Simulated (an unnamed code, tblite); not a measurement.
Removing an electron: Cu(PH3)(vinyl) (C2H6CuP). Charge 0, multiplicity 1. Geometry: r2SCAN-D4/def2-SVP. The unnamed code, gas phase; energy differences of separate SCF runs; the oxidised species was run as a doublet alone.

```csv
atom,x (Å),y (Å),z (Å)
Cu1,-0.247,0.024,-0.311
P2,-1.665,-1.560,-0.809
H3,-1.197,-2.846,-1.202
H4,-2.585,-1.375,-1.878
H5,-2.608,-2.008,0.158
C6,0.981,1.396,0.124
C7,1.841,1.361,1.162
H8,1.039,2.316,-0.484
H9,1.898,0.510,1.856
H10,2.543,2.181,1.385
```

The xTB rows come from tblite. Correlated methods freeze 16 core orbitals. In CCSD on the charge 1 doublet the largest single amplitude is 0.16, so its Hartree–Fock determinant may place the open shell otherwise than the density functionals do.

```tsv
level	−HOMO (eV)	vertical IE (eV)	−LUMO (eV)	HOMO–LUMO gap (eV)	remarks
GFN1-xTB	10.09	12.91	7.11	2.97	–
GFN2-xTB	8.78	11.78	6.53	2.24	–
PBE-D4/def2-TZVP	4.99	7.98	1.61	3.39	–
r2SCAN-D4/def2-TZVP	5.07	7.89	1.42	3.65	–
PBE0-D4/def2-TZVP	6.03	7.94	0.75	5.28	–
CCSD/def2-TZVP	–	7.87	–	–	large T1 (0.051) (+1 doublet), spin-contaminated (⟨S²⟩ 1.01) (+1 doublet), test for broken spin undecided (singlet)
CCSD(T)/def2-TZVP	–	8.01	–	–	large T1 (0.051) (+1 doublet), spin-contaminated (⟨S²⟩ 1.01) (+1 doublet), test for broken spin undecided (singlet)
```

Run but left out: HF/def2-TZVP (charge +1 doublet: a determinant that CCSD turns far, T1 0.051); MP2/def2-TZVP (charge +1 doublet: ⟨S²⟩ 1.01, where a pure state has 0.75).  Raw xTB energy differences between charge states are shifted by several eV; the methods need an empirical correction for them.

Timing (inputs of 10 atoms), on Arm Neoverse V1: r2SCAN-D4/def2-TZVP single point in the unnamed code (2 runs), 4.2 to 19 s each on 4 threads. The hosts were shared, so the times are rough. The unnamed code was a development build.
